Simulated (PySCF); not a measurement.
Job file and geometry (Å, from GFN2-xTB) of an NMR shielding run on `InChI=1S/C5H11N2O.Ga.2H/c6-2-1-4-8-5-3-7;;;/h3,6-7H,1-2,4-5H2;;;/q-1;+1;;/b7-3+;;;`, PySCF, GIAO PBE0/pcSseg-1 NMR shielding, non-relativistic, gas phase; density fitting, a coarse starting grid and PySCF grid level 2 are the driver's defaults:

```
$ OMP_NUM_THREADS=1 python probes_run.py task.json out

{"job": {"kind": "nmr", "xc": "PBE0", "basis": "pcSseg-1"}, "charge": 0, "multiplicity": 1}
N      1.936632    -0.862410    -1.540354
C      2.569552    -0.809294    -0.454221
C      1.850015    -0.276963     0.734526
O      0.621960     0.216206     0.295437
C     -0.195956     0.762630     1.313752
C     -1.334216     1.537656     0.665577
C     -2.316609     0.620489    -0.070570
N     -1.685992    -0.017931    -1.215327
Ga    -0.220411    -1.126565    -1.364836
H      2.413864    -1.264545    -2.343822
H      3.604165    -1.128700    -0.311501
H      1.721017    -1.106961     1.452844
H      2.446158     0.511235     1.224925
H     -0.592114    -0.040801     1.949683
H      0.412513     1.439014     1.935575
H     -0.908190     2.241981    -0.050980
H     -1.862261     2.091688     1.444472
H     -2.702881    -0.114789     0.654182
H     -3.166475     1.230375    -0.401170
H     -2.316234    -0.035794    -2.009542
H     -0.219559    -1.538605    -2.864453
H     -0.065387    -2.308534    -0.353971
```

**Question.** What does the program print?

**Answer.** 
```
coarse grid: 80872 points
cycle   1  E = -2306.7979803372  dE =  6.941e-01  |g| = 1.123e+00  |ddm| = 4.228e+00
cycle   2  E = -2306.5665192883  dE =  2.315e-01  |g| = 1.539e+00  |ddm| = 2.083e+00
cycle   3  E = -2306.9398944204  dE = -3.734e-01  |g| = 2.681e-01  |ddm| = 1.584e+00
cycle   4  E = -2306.9540715561  dE = -1.418e-02  |g| = 8.045e-02  |ddm| = 2.607e-01
cycle   5  E = -2306.9548549400  dE = -7.834e-04  |g| = 2.554e-02  |ddm| = 7.707e-02
cycle   6  E = -2306.9549784733  dE = -1.235e-04  |g| = 1.015e-02  |ddm| = 2.650e-02
cycle   7  E = -2306.9549995910  dE = -2.112e-05  |g| = 2.035e-03  |ddm| = 9.373e-03
cycle   8  E = -2306.9550006511  dE = -1.060e-06  |g| = 5.870e-04  |ddm| = 2.898e-03
final grid: 172360 points
cycle   9  E = -2306.9550358512  dE = -1.698e-07  |g| = 8.743e-04  |ddm| = 3.378e-03
cycle  10  E = -2306.9550356651  dE =  1.860e-07  |g| = 1.308e-03  |ddm| = 1.558e-03
cycle  11  E = -2306.9550360090  dE = -3.438e-07  |g| = 1.579e-04  |ddm| = 9.556e-04
cycle  12  E = -2306.9550360144  dE = -5.440e-09  |g| = 2.230e-05  |ddm| = 1.389e-04
cycle  13  E = -2306.9550360145  dE = -7.822e-11  |g| = 1.502e-05  |ddm| = 3.571e-05
converged SCF energy = -2306.9550360145

GIAO shielding tensors (ppm)
atom      isotropic    diamagn.    paramagn.     s11        s22        s33       span
  0 N      -53.797     331.445    -385.242   -304.796    -78.635    222.040    526.837
  1 C        7.752     253.364    -245.612    -99.362     -8.360    130.979    230.342
  2 C      112.036     245.185    -133.149     84.774     95.968    155.366     70.592
  3 O      292.634     404.696    -112.062    269.929    300.786    307.186     37.257
  4 C      108.759     244.674    -135.915     74.238    100.804    151.234     76.995
  5 C      146.677     246.927    -100.250    132.692    148.542    158.798     26.106
  6 C      133.393     241.080    -107.687    116.910    130.622    152.646     35.736
  7 N      216.870     322.314    -105.444    158.083    230.794    261.732    103.649
  8 Ga    1498.433    2637.847   -1139.414   1423.085   1494.880   1577.335    154.250
  9 H       21.708      29.664      -7.956     17.633     22.506     24.985      7.352
 10 H       23.466      26.729      -3.263     21.901     23.217     25.281      3.380
 11 H       27.236      29.083      -1.848     23.624     25.119     32.965      9.341
 12 H       27.574      28.798      -1.224     23.677     25.458     33.586      9.909
 13 H       27.663      30.908      -3.245     23.988     26.385     32.615      8.627
 14 H       27.798      30.184      -2.386     22.216     28.016     33.161     10.944
 15 H       29.539      30.473      -0.934     26.638     27.817     34.163      7.525
 16 H       30.188      29.017       1.170     25.179     28.151     37.233     12.054
 17 H       28.013      29.083      -1.071     23.091     26.869     34.077     10.986
 18 H       28.300      28.205       0.094     22.643     27.670     34.586     11.943
 19 H       30.854      31.990      -1.136     21.612     29.397     41.554     19.942
 20 H       27.546      30.110      -2.564     19.876     23.259     39.502     19.626
 21 H       27.607      30.851      -3.244     21.475     24.262     37.083     15.608
```

Relativistic effects, spin–orbit coupling among them, are left out; they matter for Ga and for the light atoms bonded to it.

Size and cost of the density-fitted run: 242 basis functions, 2.3 min wall time on 1 thread of an Arm Neoverse N1, shared host; peak memory 1.1 GiB.
